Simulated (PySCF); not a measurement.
Ds¹⁰³⁺: ionisation energy

Ds¹⁰³⁺ [He] 2s2 2p3 (4S) → Ds¹⁰⁴⁺ [He] 2s2 2p2 (3P), as a difference of total energies. Calculation: PySCF 2.14, in an even-tempered Gaussian basis (17 s from 110 bohr⁻², ratio 2.2; 10 p from 140 bohr⁻², ratio 2.2; 5 d from 510 bohr⁻², ratio 2.4; 5 f from 770 bohr⁻², ratio 2.4; 4 g from 1200 bohr⁻², ratio 2.4); the non-relativistic Hamiltonian (point nucleus). Correlated levels: nothing frozen; virtual orbitals above 40 to 60 times the deepest correlated orbital energy dropped. The calculations carry no spin-orbit coupling.

| method | ionisation energy (eV) |
| --- | --- |
| UHF | 37941.5 |
| LDA | 37927.0 |
| PBE | 37931.0 |
| PBE0 | 37933.9 |
| r2SCAN | 37940.8 |
| r2SCANh | 37941.0 |
| M06-L | 37939.6 |
| MP2 (all electrons) | 37937.9 |
| SCS-MP2 (all electrons) | 37936.7 |

**Question.** How much does correlation contribute at MP2 (all electrons)?

**Answer.** 37937.9 − (37941.5) = -3.6 eV, measured against UHF.

Spin-orbit coupling is strong in these open shells (close to jj coupling). The scalar numbers leave it out and a first-order estimate fails, so it can dominate the gap to the real levels.

All relativistic terms are absent from these numbers, so their closeness to the reference says little about the methods.

For comparison: 39100 ± 500 eV (theoretical estimate listed by NIST; NIST Atomic Spectra Database, ionization energies).
